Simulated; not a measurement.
Bk27+, 70 electrons, occupied as [Xe] 4f14 5d2. All-electron calculation, scalar-relativistic Kohn-Sham, SCAN, spin-polarised, spherical densities, finite nucleus; open shells are filled with parallel spins first (spin-orbit coupling, left out, can overturn this in heavy ions); meta-GGA in the generalised Kohn-Sham scheme; Fermi nuclear charge, rms radius 5.82 fm (estimated from 0.836 A^(1/3) + 0.57 fm). Program: a radial shooting solver on a logarithmic mesh with Libxc functionals.

Unscreened Slater integrals over Kohn-Sham orbitals (hartree). They are taken over the spin-up orbitals.

\begin{tabular}{lr}
integral & value \\ \hline
F0(5d,5d) & 1.3127 \\
F2(5d,5d) & 0.69807 \\
F4(5d,5d) & 0.48395 \\
F0(5d,5p) & 1.3630 \\
F2(5d,5p) & 0.72364 \\
G1(5d,5p) & 0.91158 \\
G3(5d,5p) & 0.58253 \\
F0(5d,5s) & 1.4136 \\
G2(5d,5s) & 0.66259 \\
F0(5d,4f) & 1.6336 \\
F2(5d,4f) & 0.49707 \\
F4(5d,4f) & 0.25301 \\
G1(5d,4f) & 0.14280 \\
G3(5d,4f) & 0.15411 \\
G5(5d,4f) & 0.13070 \\
F0(5p,5p) & 1.4227 \\
F2(5p,5p) & 0.76878 \\
F0(5p,5s) & 1.4835 \\
G1(5p,5s) & 0.98412 \\
F0(5p,4f) & 1.7376 \\
F2(5p,4f) & 0.56911 \\
G2(5p,4f) & 0.17194 \\
G4(5p,4f) & 0.16160 \\
F0(5s,5s) & 1.5578 \\
F0(5s,4f) & 1.8682 \\
G3(5s,4f) & 0.21617 \\
F0(4f,4f) & 2.8764 \\
F2(4f,4f) & 1.5015 \\
F4(4f,4f) & 0.97404 \\
F6(4f,4f) & 0.71074 \\
\end{tabular}

Derived for the open shells (J is the average intra-shell exchange parameter used in DFT+U). 5d: Racah B = F2/49 - 5 F4/441 = 0.008759 hartree, C = 35 F4/441 = 0.03841 hartree, C/B = 4.38, F4/F2 = 0.693, J = (F2 + F4)/14 = 0.08443 hartree.

Time and hardware: the run behind this took 0.28 s on one thread (processor not recorded).
